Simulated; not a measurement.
# Molecular dynamics of CH₆BFS

input.yaml

```yaml
crystal:
  periodic: [false, false, false]
  atoms:
    - { symbol: B, position_ang: [-0.07408, 0.238786, 0.214994] }
    - { symbol: H, position_ang: [-0.386824, -0.294566, 1.395678] }
    - { symbol: F, position_ang: [1.198587, -0.129406, -0.09941] }
    - { symbol: C, position_ang: [-1.303097, 0.039092, -0.759893] }
    - { symbol: H, position_ang: [-1.436555, -1.030597, -0.999725] }
    - { symbol: H, position_ang: [-2.253799, 0.405847, -0.336021] }
    - { symbol: H, position_ang: [-1.128229, 0.578624, -1.706923] }
    - { symbol: S, position_ang: [-0.084281, 2.257632, 0.874593] }
    - { symbol: H, position_ang: [1.201133, 2.230195, 1.320177] }
    - { symbol: H, position_ang: [-0.304653, 0.769593, 1.55393] }
basis:
  gaussian: { orbitals: "6-31G*" }
hamiltonian:
  xc: pbe
  dispersion: d4
md:
  timestep: 0.5
  n_steps: 200
  ensemble: nve
  temperature: 300.0
  initial_velocities: maxwell_boltzmann
  seed: 2173
```

Command:

```bash
$ dft run input.yaml --threads 1 --pin off --max-ram 2048MiB --backend cpu --events-out ev --progress --plain --runs-dir out
```

It starts at the highest image of a converged band, a first-order saddle point between two minima.

Output, in part (step lines, the closing report, with atoms numbered from 0):

```
md step     0: t =     0.00 fs  T =   300.0 K  F+E_penalty+E_count = -15353.20031405 eV  E_kin = 0.310224 eV  conserved = -15352.89009005 eV  (27 SCF iters)
[... lines left out ...]
Total energy: -15354.13112096 eV, -564.2539112916 hartree
Atom 0 at    -0.051114     0.650771     0.085315 Å, force     0.797099    -0.587850    -2.244464 eV/Å
Atom 1 at    -1.436706    -4.766612     5.530629 Å, force     0.370518     0.347680    -0.441310 eV/Å
Atom 2 at     1.127464     0.045479    -0.159239 Å, force     0.421005    -0.492996     0.798961 eV/Å
Atom 3 at    -1.231023     0.124661    -0.817912 Å, force    -0.236039     0.964931     1.204106 eV/Å
Atom 4 at    -1.530416    -0.891025    -0.573392 Å, force    -0.528272    -0.336822     0.142890 eV/Å
Atom 5 at    -2.038978     0.870824    -0.843436 Å, force    -0.519025    -0.438086     0.173457 eV/Å
Atom 6 at    -0.841627     0.105795    -1.819017 Å, force     0.562057    -0.121994    -0.942820 eV/Å
Atom 7 at    -0.009202     2.299501     0.716637 Å, force    -1.715987     1.173174     0.589325 eV/Å
Atom 8 at     1.226132     2.419422     1.154946 Å, force     1.219128    -0.160419     0.278625 eV/Å
Atom 9 at    -1.839868    -5.144974     6.010944 Å, force    -0.370484    -0.347617     0.441229 eV/Å
Dipole moment:     0.023716    -0.061676     0.021681 e Å
```

The steps, from the saved trajectory:

| time (fs) | T (K) | potential energy less start (eV) | conserved less start (meV/atom) |
| --- | --- | --- | --- |
| 0 | 300 | 0.000 | 0.00 |
| 3 | 142 | 0.165 | 0.15 |
| 6 | 106 | 0.202 | 0.09 |
| 9 | 140 | 0.166 | 0.14 |
| 12 | 250 | 0.052 | 0.04 |
| 15 | 178 | 0.127 | 0.14 |
| 18 | 233 | 0.070 | 0.11 |
| 21 | 370 | -0.072 | 0.09 |
| 24 | 529 | -0.236 | 0.09 |
| 27 | 699 | -0.412 | 0.09 |
| 30 | 873 | -0.591 | 0.16 |
| 33 | 1186 | -0.916 | 0.00 |
| 36 | 1314 | -1.048 | 0.09 |
| 39 | 1435 | -1.173 | 0.01 |
| 42 | 1368 | -1.103 | 0.16 |
| 45 | 1385 | -1.122 | 0.03 |
| 48 | 1216 | -0.946 | 0.12 |
| 51 | 1154 | -0.883 | 0.04 |
| 54 | 1073 | -0.798 | 0.14 |
| 57 | 1145 | -0.873 | 0.09 |
| 60 | 1178 | -0.907 | 0.10 |
| 63 | 1249 | -0.981 | 0.04 |
| 66 | 1244 | -0.975 | 0.08 |
| 69 | 1209 | -0.939 | 0.11 |
| 72 | 1181 | -0.910 | 0.10 |
| 75 | 1184 | -0.913 | 0.10 |
| 78 | 1270 | -1.003 | 0.03 |
| 81 | 1249 | -0.980 | 0.12 |
| 84 | 1281 | -1.013 | 0.07 |
| 87 | 1221 | -0.951 | 0.14 |
| 90 | 1263 | -0.996 | 0.02 |
| 93 | 1190 | -0.920 | 0.11 |
| 96 | 1213 | -0.943 | 0.06 |
| 99 | 1167 | -0.895 | 0.17 |

All steps were run. The conserved energy stayed within 0.18 meV per atom of its start (net change 0.1 meV per atom), so the integration is sound. The kinetic energy rose, since the run started high on the potential surface and went downhill. It ends in pieces (CH4BFS + H2), so much of that is their flight and rotation, not heat. A run of 0.1 ps of so small a system gives no equilibrium averages. The orbitals stay closed-shell, which can raise the energy where a bond breaks towards radicals; this wasn't checked here.

Between its relaxed ends the band would form B1–S8, H2–H10 and break B1–H2, S8–H10. These pairs go: B1–S8 2.12 → 1.77 Å, H2–H10 1.08 → 0.73 Å, B1–H2 1.33 → 7.81 Å, S8–H10 1.65 → 9.32 Å. In the last frame they stand as after the step (other bonds may differ from the relaxed reactants and products). It ends as CH4BFS + H2. Pairs count as bonded within 1.25 times the sum of covalent radii (0.12 Å more for H–H).

Last frame:

```xyz
10
Properties=species:S:1:pos:R:3
B -0.051 0.651 0.085
H -1.437 -4.767 5.531
F 1.127 0.045 -0.159
C -1.231 0.125 -0.818
H -1.530 -0.891 -0.573
H -2.039 0.871 -0.843
H -0.842 0.106 -1.819
S -0.009 2.300 0.717
H 1.226 2.419 1.155
H -1.840 -5.145 6.011
```

The run took 6 min on 1 thread of Intel(R) Xeon(R) Platinum 8124M CPU @ 3.00GHz (Skylake/Cascade Lake), on a shared host, peak memory 0.13 GiB.
